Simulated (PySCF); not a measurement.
A PySCF script (with the pyscf-properties extension) for the NMR shieldings of `InChI=1S/C6H12BNO/c1-3-4-5-6(2)9-7-8/h6-7H,5,8H2,1-2H3/t6-/m1/s1`, on a PBE0-D3(BJ)/def2-SVP geometry:

```python
import basis_set_exchange as bse
import numpy as np
from pyscf import gto, dft
from pyscf.prop import nmr

atoms = """
C     2.874557    2.289465    0.571044
C     2.324982    0.970854    0.302693
C     1.834920   -0.119242    0.099126
C     1.197160   -1.404378   -0.151186
C    -0.282625   -1.291506   -0.540963
C    -0.860125   -2.645098   -0.909038
O    -1.029760   -0.775400    0.533121
B    -1.430527    0.527357    0.653121
N    -1.043433    1.564330   -0.211493
H     3.532187    2.630132   -0.244125
H     3.463035    2.294957    1.501903
H     2.065018    3.028386    0.684761
H     1.736576   -1.938750   -0.952115
H     1.262333   -2.035782    0.751783
H    -0.361364   -0.620205   -1.417485
H    -1.919561   -2.541462   -1.182520
H    -0.796170   -3.330133   -0.049912
H    -0.320855   -3.091544   -1.757680
H    -2.196667    0.764477    1.560591
H    -0.291318    1.487318   -0.883311
H    -1.376640    2.507072   -0.073440
"""
names = dict.fromkeys(["C", "O", "B", "N", "H"], "pcSseg-1")
basis = {el: gto.basis.parse(bse.get_basis(n, elements=[el], fmt="nwchem")) for el, n in names.items()}
mol = gto.M(atom=atoms, basis=basis, charge=0, verbose=0)
mf = dft.RKS(mol, xc="PBE0")
mf.grids.level = 2
mf.grids.alignment = dft.numint.BLKSIZE   # the property module wants whole blocks of grid points
mf.conv_tol = 1e-9
mf.kernel()

calc = nmr.RKS(mf)   # GIAO
C = mf.mo_coeff
Co = C[:, mf.mo_occ > 0]
resp = mf.gen_response(singlet=True, hermi=2)
def vind(x):   # induced exchange potential for any number of trial vectors
    d = np.einsum("pi,xij,qj->xpq", C, 2 * x.reshape(-1, C.shape[1], Co.shape[1]), Co, optimize=True)
    return np.einsum("xpq,pi,qj->xij", resp(d - d.transpose(0, 2, 1)), C, Co, optimize=True).ravel()
mo1, _ = nmr.rhf.solve_mo1(calc, with_cphf=vind)
sigma = calc.kernel(mo1)
for i, s in enumerate(sigma):   # ppm
    w = np.linalg.eigvalsh((s + s.T) / 2)
    print("%2d %-2s iso %8.1f  s11 %8.1f  s22 %8.1f  s33 %8.1f" % (i, mol.atom_pure_symbol(i), w.mean(), *w))
```

Question: What are the results?

Answer: 
```
 0 C  iso    179.6  s11    171.0  s22    172.4  s33    195.3
 1 C  iso    100.6  s11     14.5  s22     22.5  s33    264.7
 2 C  iso     98.8  s11      9.9  s22     18.1  s33    268.4
 3 C  iso    153.6  s11    136.7  s22    149.3  s33    174.8
 4 C  iso    115.4  s11     89.0  s22    116.3  s33    140.9
 5 C  iso    159.3  s11    139.5  s22    153.1  s33    185.2
 6 O  iso    184.8  s11     85.6  s22    173.9  s33    294.9
 7 B  iso     74.5  s11     46.2  s22     77.5  s33     99.9
 8 N  iso    185.2  s11    107.2  s22    215.6  s33    232.8
 9 H  iso     29.5  s11     24.5  s22     27.4  s33     36.8
10 H  iso     29.4  s11     24.2  s22     27.2  s33     36.7
11 H  iso     29.5  s11     24.0  s22     29.2  s33     35.3
12 H  iso     29.3  s11     23.3  s22     29.8  s33     34.7
13 H  iso     29.1  s11     24.5  s22     29.2  s33     33.5
14 H  iso     27.4  s11     24.9  s22     28.5  s33     28.8
15 H  iso     29.9  s11     25.8  s22     27.7  s33     36.3
16 H  iso     30.0  s11     26.7  s22     28.2  s33     35.1
17 H  iso     30.5  s11     26.1  s22     28.3  s33     36.9
18 H  iso     27.0  s11     24.0  s22     26.6  s33     30.4
19 H  iso     28.3  s11     23.2  s22     27.2  s33     34.6
20 H  iso     28.4  s11     23.8  s22     25.2  s33     36.3
```

These numbers come from an equivalent density-fitted implementation of the same equations, which agrees with the script to about 0.01 ppm for H and up to a few tenths of a ppm for heavy atoms, so last digits may differ.

Size and cost of the density-fitted run: 213 basis functions, 92 s wall time on 1 thread of an Arm Neoverse N1, shared host; peak memory 1 GiB.
